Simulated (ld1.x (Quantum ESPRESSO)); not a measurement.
**Before and after: TM potential for astatine**

ld1.x (Quantum ESPRESSO) 7.5 input, shortened:

```
&input
   title='At', zed=85., rel=2, dft='PBE', iswitch=3,
   config='[Xe] 4f14 5d10 6s2 6p4 6d-2', rel_dist='average'
 /
 &inputp
   pseudotype=2, tm=.true., lloc=0,
   nlcc=.false.
 /
3
6P  2  1   4.00   0.00  1.80  1.80  0.0
6D  3  2  -2.00   0.30  1.65  1.65  0.0
6S  1  0   2.00   0.00  1.40  1.40  0.0
 &test
   configts(1)='6s2 6p4'
 /
```

Open shells are filled in proportion to 2j + 1 (rel_dist='average').

All-electron outer shells of the reference configuration (PBE, scalar-relativistic, ld1.x):

```
shell  level (eV)  outermost node (bohr)  outermost maximum (bohr)
   6s      -27.87                   0.93                      1.70
   6p      -14.47                   1.07                      2.13
```

Change: local potential all-electron potential smoothed inside 1.40 bohr (lloc = -1).

Cutoffs: the cutoffs (Ry, on a coarse ladder) from which the occupation-weighted sum of valence levels, in a spherical-Bessel basis at the reference potential, stays within 10 and 1 mRy of its value at 400 Ry; they do not see the model core or the augmentation charge, which bear on the density cutoff. Errors are all-electron minus pseudo energies relative to the spin-unpolarised reference configuration.

What does the change do?

The potential gets neither clearly harder nor softer (70 Ry and 180 Ry → 70 Ry and 180 Ry); the bound ghosts move from d to d, p, s; of the 7 tests that both files solve, the error grows in 4 and shrinks in 1 by more than 15 % and 0.3 meV (median size 3.8 → 18.7 meV); the range in which the s phases agree widens (upper end -0.3 → 4.0). In the separable form a ghost depends on how the local part lies against the semilocal potential of the channel, so the choice of the local part can create or remove one.

```tsv
quantity	base	changed
cutoff, loose	70 Ry	70 Ry
cutoff, tight	180 Ry	180 Ry
bound ghosts	d3/2, d5/2	d3/2, s, d5/2, p3/2, p1/2
error for 6s2 6p5, meV [ΔE -10.70 eV]	+0.7	-3.9
error for 6s2 6p3, meV [ΔE 18.93 eV]	-0.1	-7.4
error for 6s2 6p2, meV [ΔE 46.83 eV]	+3.8	-30
error for 6s2 6p5.3, meV [ΔE -12.44 eV]	+1.4	-5.6
error for 6s1 6p6, meV [ΔE 1.81 eV]	+29	+28
error for 6s1 6p5, meV [ΔE 13.18 eV]	+23	+19
error for 6s2 6p1, meV [ΔE 84.25 eV]	+42	-40
s: phases at 1.94 bohr within 0.05 rad from the reference energy up to (Ry; the scan ends near 5)	-0.3	4.0
p1/2: phases at 1.94 bohr within 0.05 rad from the reference energy up to (Ry; the scan ends near 5)	to the end of the scan	to the end of the scan
p3/2: phases at 1.94 bohr within 0.05 rad from the reference energy up to (Ry; the scan ends near 5)	to the end of the scan	to the end of the scan
d3/2: phases at 1.94 bohr within 0.05 rad from the reference energy up to (Ry; the scan ends near 5)	1.9	1.0
d5/2: phases at 1.94 bohr within 0.05 rad from the reference energy up to (Ry; the scan ends near 5)	2.0	n/a
```

 A true bound ghost makes a file unfit for plane-wave use even where its test errors are small: the radial tests pick states by their node count and pass the ghost by.

Cost: of two timed runs behind this, the shorter needed 2.1 s of wall time and the longer 2.2 s, on one thread (processor not recorded).
